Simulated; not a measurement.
Born–Oppenheimer molecular dynamics of C2H7BO2Si (13 atoms, charge 0, multiplicity 1). It goes on from the last frame of an earlier run, with new velocities.

The calculation used UKS PBE0-D4/STO-3G.

```json
{
 "ensemble": "NVE (velocity Verlet)",
 "time step": "0.5 fs",
 "steps asked": "178",
 "starting velocities drawn for": "2000 K",
 "seed": "523178"
}
```

First frame:

```xyz
13
Properties=species:S:1:pos:R:3
O 1.339 -0.444 -1.579
C 0.719 -1.191 -0.156
B 1.621 0.092 -0.172
C 0.024 0.072 -0.041
O -0.608 0.366 -1.323
Si -1.286 0.280 1.298
H 0.425 0.095 -1.898
H 0.445 -2.329 -0.066
H 2.438 0.800 0.343
H -1.020 1.308 -1.225
H -2.584 0.108 0.708
H -1.165 1.556 1.894
H -0.974 -0.731 2.265
```

Q: What does the run give?

A: All steps were run.

```
steps done                                               : 178
time covered                                             : 89 fs
mean temperature over the second half                    : 1624 K
spread of the potential energy over the second half      : 30.9 meV per atom
mean potential energy of the second half above the start : 41.4 meV per atom
```

The conserved energy stayed within 0.62 meV per atom of its start (net change 0.33 meV per atom), so the integration is sound. A run of 0.089 ps of so small a system gives no equilibrium averages. Limits of this set-up: minimal basis.

Q: What happens to the structure?

A: The same pairs are bonded in the first frame and the last. Pairs count as bonded within 1.25 times the sum of covalent radii (0.12 Å more for H–H). The details hang on the random start.

Q: How do temperature and energy run in time?

A: 
```tsv
time (fs)	T (K)	potential energy less start (eV)	conserved less start (meV/atom)
0.0	2000	0.000	0.00
7.0	1397	0.860	0.26
14.0	1283	1.026	0.51
21.0	1821	0.255	0.04
28.0	1337	0.945	0.13
35.0	1398	0.861	0.39
42.0	1936	0.095	0.36
49.0	1502	0.709	0.13
56.0	1481	0.744	0.44
63.0	1920	0.116	0.16
70.0	1366	0.902	0.12
77.0	1933	0.099	0.29
84.0	1605	0.566	0.36
```

Run time: 14 min on 1 thread of Arm Neoverse V2 (shared host), peak memory 0.15 GiB.
